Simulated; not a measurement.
Compare A (`S[SiH2]C1=CC1`) with its isomer B (`C=C1C[SiH2]S1`).

Program: an electronic-structure code. Geometries: PBE0-D4/def2-TZVP. ΔE: electronic, gas phase. CCSD(T)/CBS is the MP2 limit (def2-TZVPP, def2-QZVPP) plus CCSD(T) − MP2 in def2-TZVPP, frozen cores. Functionals use def2-TZVPP. B3LYP here is the variant with VWN-RPA as its local correlation; programs differ in this. One conformer a species, not always the lowest.

A:

```xyz
11

S    -2.543    0.992    0.477
Si   -1.247   -0.085   -0.837
C     0.440   -0.207   -0.141
C     1.433   -0.897    0.330
C     1.647    0.566    0.369
H    -2.459    0.088    1.467
H    -1.234    0.723   -2.080
H    -1.765   -1.449   -1.107
H     1.843   -1.867    0.557
H     1.570    1.099    1.316
H     2.315    1.037   -0.351
```

B:

```xyz
11

C    -0.8879    1.0202   -1.5314
C    -0.1248    0.5140   -0.5733
C    -0.1909   -0.8658    0.0509
Si    0.9348   -0.3756    1.4769
S     1.1787    1.3898    0.2832
H    -0.7687    2.0374   -1.8832
H    -1.6590    0.4113   -1.9898
H    -1.2059   -1.1973    0.2735
H     0.2842   -1.6106   -0.5942
H     2.1658   -1.1762    1.6994
H     0.2736   -0.1472    2.7879
```

Q: Which is lower in electronic energy at CCSD(T)/CBS, and by how much? (Best estimate.)

A: The calculation gave: B, by 132.6 kJ/mol.

Q: Give E(B) − E(A) in kJ/mol with CCSD(T)/def2-TZVPP, B3LYP-D4, PBE-D4, HF/def2-TZVPP, B2PLYP, CCSD/def2-TZVPP, r2SCAN-D4. (Best estimate.)

A: the program gave: CCSD(T)/def2-TZVPP -131.5, B3LYP-D4 -132.1, PBE-D4 -136.4, HF/def2-TZVPP -119.0, B2PLYP -129.0, CCSD/def2-TZVPP -128.5, r2SCAN-D4 -134.3. None reverses the order clearly.

Largest T1 diagnostic: 0.012.

The D4 term adds −6.3 kJ/mol with B3LYP and −2.9 kJ/mol with PBE0; it sums over pairs of atoms, weighted by their polarisabilities, and B3LYP, whose exchange is more repulsive, gets the larger term. In def2-TZVPP, CCSD(T) changes the Hartree–Fock value by −12.5 kJ/mol (the triples alone add −3.0 kJ/mol) and MP2 changes it by −12.8 kJ/mol.

Wall times of runs on species here (11 atoms): PBE-D4/def2-TZVPP single point (2 runs), 1 to 3.2 s each; PBE0-D4/def2-TZVPP single point (2 runs), 1.1 to 4.9 s each; r2SCAN-D4/def2-TZVPP single point (2 runs), 1.6 to 7 s each; MP2/def2-QZVPP single point (2 runs), 9.5 to 32 s each; PBE0-D4/def2-TZVP relaxation (2 runs), 14 to 59 s each; CCSD(T)/def2-TZVPP single point (2 runs), 35 s to 2.7 min each. They ran on 4 threads of AMD EPYC 9R45 or Arm Neoverse V1. The hosts were shared with other jobs. The program was a development build.
